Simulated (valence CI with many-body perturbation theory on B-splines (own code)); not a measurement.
**Md86+: key properties**

Computed by valence CI with perturbative core correlation (CI+MBPT): five valence electrons over a frozen Dirac-Fock core [Ne], a basis of 11 s, 11 p, 10 d, 8 f, 5 g, 2 h functions for each j, with the one-electron correlation potential Σ1 (screened to all orders), the two-electron term Σ2, the three-electron term Σ3, Breit, model QED; selected single and double excitations, second order for the rest, scaled by the run's own slope (own B-spline code, finite nucleus).

No measured spectrum was set against this ion. As an estimate, large intervals hold to a few tenths of a per cent, small ones and those within an open d or f shell to about a per cent. Among the levels kept, up to 3500 cm⁻¹ of a level comes from second order outside the variational space, and about a tenth of that is noise between levels of different J, which matters for small intervals.

Levels are named by their leading jj configuration (3d3/2^4 stands for four electrons in 3d with j = 3/2), which in mixed levels can hold well under half, so a name can repeat and another be missing.

Rates and lifetimes use the calculated energies. Strong lines usually hold to 10 to 20 %, long lifetimes can be off by a factor of two.

**Question.** What is the ground level?

**Answer.** (3s^2 3p1/2^2 3p3/2) J=3/2, composition 49 % 3s2 3p3 2P° + 28 % 3s2 3p3 2D° + 23 % 3s2 3p3 4S°, g = 1.313.

**Question.** Where does the other parity begin?

**Answer.** At (3s^2 3p1/2^2 3d3/2) J=3/2, 2780.6 × 10³ cm⁻¹.

**Question.** What is the ionisation energy?

**Answer.** 12685 eV; NIST lists 12680 ± 240 eV (theoretical).

**Question.** Name the longest-lived excited levels whose lifetime is computed, and their main decay.

**Answer.** (3s^2 3p1/2 3p3/2 3d5/2) J=9/2 at 19023 × 10³ cm⁻¹ lives 478 ps, mostly by E2 to (3s^2 3p1/2^2 3d5/2) J=5/2; (3s^2 3p1/2 3p3/2 3d3/2) J=7/2 at 16268 × 10³ cm⁻¹ lives 124 ps, mostly by E1 to (3s^2 3p1/2 3p3/2^2) J=5/2.

**Question.** Among levels below 36871 × 10³ cm⁻¹, which E1 lines absorb most strongly from the ground level?

**Answer.** to (3s^2 3p1/2 3p3/2 3d3/2) J=3/2 at 0.5914 nm, f = 0.658; to (3s^2 3p1/2 3p3/2 3d3/2) J=5/2 at 0.5998 nm, f = 0.448; to (3s^2 3p1/2 3p3/2 3d3/2) J=1/2 at 0.5934 nm, f = 0.220.

Timing: the run behind this took 2.5 min on one thread of Arm Neoverse V1. The host was shared, so the time is rough.
